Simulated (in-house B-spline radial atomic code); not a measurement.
A calculation on the rubidium ion Rb⁴⁺: its settings, and results tabulated from the run. Method: scalar-relativistic (X2C) BLYP, spin-polarised, spherical fractional occupations, Fermi nucleus of rms radius 4.2036 fm. Calculated with a B-spline radial code for spherical atoms.

Command:
```bash
python run_scf.py task.json out
```
Settings (nuclear radius in fm, mass in u):
```
Z                37
configuration    [Ar] 3d10 4s2 4p3
hamiltonian      x2c
method           b88,lyp
spin_polarised   True
nucleus          fermi
rms_radius       4.2036
atomic_mass      84.91179
speed_of_light   137.035999084
```

Output (hartree, bohr):
```
 radial grid: 68 intervals, B-splines of order 8, outer radius 22.1277 bohr

 iter        energy (Eh)    residual
    1       -2974.309583    3.97e-01
    2       -2975.470473    2.70e-01
    3       -2976.613852    2.45e-02
    4       -2976.627580    8.11e-03
    5       -2976.628353    1.83e-03
    6       -2976.628401    8.64e-04
    7       -2976.628411    3.99e-05
    8       -2976.628411    1.01e-06
    9       -2976.628411    3.43e-08

 total energy                     -2976.62841
 kinetic                            3061.5338
 electron-nucleus                  -7124.8890
 Hartree                            1186.9362
 exchange-correlation               -100.2094

 orbital      occ     eigenvalue          <r>       <r^2>       <1/r>       r_max
 1s up      1.000      -553.8821    0.0398512  0.00215121     38.8652     0.02577
 1s down    1.000      -553.8691    0.0398506  0.00215115     38.8658     0.02577
 2s up      1.000       -75.6767     0.177503    0.037212     8.60424      0.1495
 2s down    1.000       -75.6692     0.177498   0.0372089     8.60411      0.1495
 2p up      3.000       -67.3329     0.154906   0.0293699     8.25996      0.1194
 2p down    3.000       -67.3205     0.154911   0.0293706     8.25955      0.1194
 3s up      1.000       -12.8514     0.510259    0.299246     2.84222      0.4508
 3s down    1.000       -12.8351     0.510074    0.298908     2.84213       0.451
 3p up      3.000       -10.1732     0.518225    0.313987       2.663      0.4461
 3p down    3.000       -10.1550       0.5178    0.313266     2.66386      0.4463
 3d up      5.000        -5.7365     0.523681    0.335552     2.39548      0.3923
 3d down    5.000        -5.7154     0.521828    0.332496     2.40021      0.3923
 4s up      1.000        -2.9303      1.35924     2.08317    0.991605       1.224
 4s down    1.000        -2.8034      1.36125     2.09634    0.994698       1.215
 4p up      3.000        -2.2694        1.511     2.58924    0.876976       1.343

 Slater integrals (Eh)
   F0(4s up,4s up)               0.661308
   F0(4s up,4s down)             0.660906
   F0(4s up,4p up)               0.625186
   G1(4s up,4p up)               0.425320
   F0(4s down,4s down)           0.660512
   F0(4s down,4p up)             0.624755
   F0(4p up,4p up)               0.595235
   F2(4p up,4p up)               0.317119
```


One-electron X2C: radii and densities carry no picture-change correction, so inner-shell <1/r> comes out high (for 1s by about 2 % at Z = 33, 5 % at 54, 10 % at 75, 30 % at 118) and <r> low.

Cost: the calculation behind this took 0.18 s of wall time on one thread (processor not recorded).
